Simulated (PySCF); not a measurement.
This PySCF input asks for the NMR shieldings of SMILES C=C[Si@H](O)[SiH2]CN=C, C4H11NOSi2; the geometry comes from GFN2-xTB.

```python
import basis_set_exchange as bse
import numpy as np
from pyscf import gto, dft
from pyscf.prop import nmr

atoms = """
C    -2.138335   -2.556980   -0.917489
C    -1.752288   -2.212819    0.300410
Si   -1.204150   -0.477403    0.793052
O    -1.564511    0.526807   -0.430529
Si    1.075144   -0.344428    1.191654
C     1.800769    0.690504   -0.278668
N     0.932680    1.792493   -0.485728
C     1.293183    2.967703   -0.230510
H    -2.168811   -1.832472   -1.714818
H    -2.448139   -3.559032   -1.176192
H    -1.745621   -2.970583    1.075395
H    -2.001254   -0.075027    1.965688
H    -0.898123    1.172960   -0.703802
H     1.878853   -1.574573    1.204487
H     1.453386    0.396378    2.405876
H     1.760672    0.065520   -1.172399
H     2.842458    0.992796   -0.105123
H     0.579742    3.767964   -0.361664
H     2.294542    3.239445    0.116146
"""
names = dict.fromkeys(["C", "Si", "O", "N", "H"], "pcSseg-1")
basis = {el: gto.basis.parse(bse.get_basis(n, elements=[el], fmt="nwchem")) for el, n in names.items()}
mol = gto.M(atom=atoms, basis=basis, charge=0, verbose=0)
mf = dft.RKS(mol, xc="PBE0")
mf.grids.level = 2
mf.grids.alignment = dft.numint.BLKSIZE   # the property module wants whole blocks of grid points
mf.conv_tol = 1e-9
mf.kernel()

calc = nmr.RKS(mf)   # GIAO
C = mf.mo_coeff
Co = C[:, mf.mo_occ > 0]
resp = mf.gen_response(singlet=True, hermi=2)
def vind(x):   # induced exchange potential for any number of trial vectors
    d = np.einsum("pi,xij,qj->xpq", C, 2 * x.reshape(-1, C.shape[1], Co.shape[1]), Co, optimize=True)
    return np.einsum("xpq,pi,qj->xij", resp(d - d.transpose(0, 2, 1)), C, Co, optimize=True).ravel()
mo1, _ = nmr.rhf.solve_mo1(calc, with_cphf=vind)
sigma = calc.kernel(mo1)
for i, s in enumerate(sigma):   # ppm
    print("%2d %-2s %9.2f" % (i, mol.atom_pure_symbol(i), np.trace(s) / 3))
```

Q: What are the results?

A: 
```
 0 C      44.81
 1 C      43.26
 2 Si    376.82
 3 O     312.63
 4 Si    423.67
 5 C     133.55
 6 N    -120.67
 7 C      32.08
 8 H      25.16
 9 H      25.10
10 H      25.49
11 H      26.07
12 H      26.59
13 H      27.82
14 H      28.06
15 H      27.50
16 H      28.00
17 H      24.67
18 H      24.05
```

These numbers come from an equivalent density-fitted implementation of the same equations, which agrees with the script to about 0.01 ppm for H and up to a few tenths of a ppm for heavy atoms, so last digits may differ.

Q: Turn these shieldings into chemical shifts. References, each an isolated molecule treated in the same way: 13C (186.93 ppm), 29Si (349.16 ppm), 1H (31.72 ppm) against TMS; 17O (336.08 ppm) vs H2O; 15N (267.73 ppm) against NH3.

A: Averaging equivalent atoms: C 7: 154.8; C 1: 143.7; C 0: 142.1; C 5: 53.4; Si 2: -27.7; Si 4: -74.5; O 3: 23.5; N 6: 388.4; H 18: 7.67; H 17: 7.04; H 9: 6.61; H 8: 6.56; H 10: 6.22; H 11: 5.65; H 12: 5.13; H 15: 4.21; H 13: 3.89; H 16: 3.72; H 14: 3.65 ppm. Experimental scales use liquid or dissolved standards, which lie at an offset from isolated NH3 (liquid NH3: subtract about 20 ppm) and H2O (liquid H2O: subtract about 36 ppm). Unscaled 15N shifts of sp2 nitrogen come out 20 to 40 ppm too high even then.

Size and cost of the density-fitted run: 205 basis functions, 44 s wall time on 1 thread of an Arm Neoverse V1, shared host; peak memory 0.94 GiB.
